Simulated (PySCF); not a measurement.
Spectra and structures to be paired. The calculation used TDDFT CAM-B3LYP/def2-SVPD, vertical, gas phase, core orbitals frozen in the response (PySCF 2.14.0, density-fitted response routines). Geometries: GFN2-xTB; one conformer of each isolated species. Triplets are in the Tamm–Dancoff approximation.

A. `O=[SH]/C=C\C([SiH3])[SiH3]`
B. `C=CO[SiH2]SC[SiH3]`
C. `C/C=C/S[SiH2]O[SiH3]`
D. `[SiH3]S[SiH2][C@@H]1CCO1`
E. `COC[Si@H]1CS[SiH2]1`

Lowest singlet levels (six at most, fewer where fewer were computed) with oscillator strengths:

1. 211 nm (f 0.014); 200 nm (f 0.002); 191 nm (f 0.003); 190 nm (f 0.016); 181 nm (f 0.008); 175 nm (f 0.009); T1 5.53 eV
2. 240 nm (f 0.001); 202 nm (f 0.020); 195 nm (f 0.016); 189 nm (f 0.001); 185 nm (f 0.007); 181 nm (f 0.133); T1 4.41 eV
3. 247 nm (f 0.000); 236 nm (f 0.008); 213 nm (f 0.010); 206 nm (f 0.017); 195 nm (f 0.073); 193 nm (f 0.028); T1 4.67 eV
4. 230 nm (f 0.083); 214 nm (f 0.084); 200 nm (f 0.014); 199 nm (f 0.044); 188 nm (f 0.023); 183 nm (f 0.010); T1 3.89 eV
5. 245 nm (f 0.033); 214 nm (f 0.043); 211 nm (f 0.085); 202 nm (f 0.073); 197 nm (f 0.015); 191 nm (f 0.156); T1 3.94 eV

Question: Match each spectrum to its molecule.

Answer: 1 = D, 2 = B, 3 = E, 4 = C, 5 = A.
- A: S1 at 5.06 eV, HOMO→LUMO (80%); Löwdin shares by element: HOMO oxygen 37%, sulfur 25%, carbon 21% or more (atoms not listed hold the other 17%); LUMO carbon 38% or more, sulfur 21%, hydrogen 12% or more (atoms not listed hold the other 30%); HOMO -8.24 and LUMO 0.06 eV.
- B: S1 at 5.17 eV, HOMO→LUMO (85%); Löwdin shares by element: HOMO sulfur 63%, silicon 13%, carbon 12% or more; LUMO silicon 28%, sulfur 26%, carbon 11% or more (atoms not listed hold the other 35%); HOMO -8.07 and LUMO 0.54 eV.
- C: S1 at 5.40 eV, HOMO→LUMO (77%), HOMO→LUMO+3 (10%); Löwdin shares by element: HOMO sulfur 44%, carbon 39% or more, silicon 5% or more; LUMO silicon 33%, carbon 9% or more, sulfur 9% (atoms not listed hold the other 49%); HOMO -7.60 and LUMO 0.64 eV.
- D: S1 at 5.88 eV, HOMO→LUMO (86%); Löwdin shares by element: HOMO sulfur 56%, silicon 17%, oxygen 7% (atoms not listed hold the other 20%); LUMO silicon 35%, sulfur 18%, hydrogen 8% or more (atoms not listed hold the other 40%); HOMO -8.24 and LUMO 0.77 eV.
- E: S1 at 5.02 eV, HOMO→LUMO (68%), HOMO→LUMO+1 (19%); Löwdin shares by element: HOMO sulfur 69%, carbon 11% or more, silicon 9% or more; LUMO silicon 36%, sulfur 25%, carbon 9% or more (atoms not listed hold the other 30%); HOMO -7.91 and LUMO 0.47 eV.
A and B have S1 within 0.12 eV of each other; their strongest listed levels stand at 6.49 eV (f 0.156) and 6.84 eV (f 0.133).
A and E have S1 within 0.04 eV of each other; their strongest listed levels stand at 6.49 eV (f 0.156) and 6.36 eV (f 0.073).
B and E have S1 within 0.15 eV of each other; their strongest listed levels stand at 6.84 eV (f 0.133) and 6.36 eV (f 0.073).

Run times: 5 timed runs behind this (TDDFT CAM-B3LYP/def2-SVPD; inputs of 17 atoms) took 62 s to 2.5 min of wall time each (median 2 min), on one thread of Arm Neoverse V1 or Intel Xeon at 2.5 GHz. The hosts were shared, so the times are rough.
